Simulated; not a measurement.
Task: Ac4+, configuration [Hg] 6p5. All-electron calculation, scalar-relativistic Kohn-Sham, LDA (Slater exchange, Perdew-Wang correlation), spin-polarised, spherical densities, finite nucleus; open shells are filled with parallel spins first (spin-orbit coupling, left out, can overturn this in heavy ions); Fermi nuclear charge, rms radius 5.6697 fm. Program: a radial shooting solver on a logarithmic mesh with Libxc functionals. Some entries of the table are withheld. Estimate them.

orbital,occ.,eigenvalue (hartree),<r^2> (bohr^2),r(max) (bohr)
1s up,1,-3930.167,0.0002876,0.008625
1s down,1,-3930.165,0.0002876,0.008625
2s up,1,-726.7564,0.004316,0.05084
2s down,1,-726.7556,0.004316,0.05084
2p up,3,-611.1627,0.003793,0.04304
2p down,3,-611.1615,0.003793,0.04304
3s up,1,-182.2124,0.02765,0.1436
3s down,1,-182.2114,0.02765,0.1436
3p up,3,-149.8237,0.02928,0.1455
3p down,3,-149.8226,0.02928,0.1455
3d up,5,-120.1341,0.02432,0.1187
3d down,5,-120.1331,0.02432,0.1187
4s up,1,-46.22144,0.1289,0.3205
4s down,1,-46.21993,0.1289,0.3205
4p up,3,-35.61900,0.1494,0.3410
4p down,3,-35.61739,0.1494,0.3410
4d up,5,-24.42473,0.1641,0.3446
4d down,5,-24.42298,0.1641,0.3446
4f up,7,-12.37259,0.1687,0.3016
4f down,7,-12.37076,0.1687,0.3016
5s up,1,-10.94807,0.5692,0.6734
5s down,1,-10.94422,0.5691,0.6735
5p up,3,-7.73277,0.7256,0.7479
5p down,3,-7.72846,0.7250,0.7480
5d up,5,-4.23848,1.044,0.8566
5d down,5,-4.23148,1.041,0.8563
6s up,1,-2.74941,2.730,(1)
6s down,1,-2.72635,2.725,(2)
6p up,3,(3),3.887,1.710
6p down,2,(4),3.899,1.709

Result: 
(1) 6s up r(max) (bohr): 1.450
(2) 6s down r(max) (bohr): 1.447
(3) 6p up eigenvalue (hartree): -1.95103
(4) 6p down eigenvalue (hartree): -1.92607

Cost: the calculation behind this took 0.36 s (wall time) on one thread (processor not recorded).
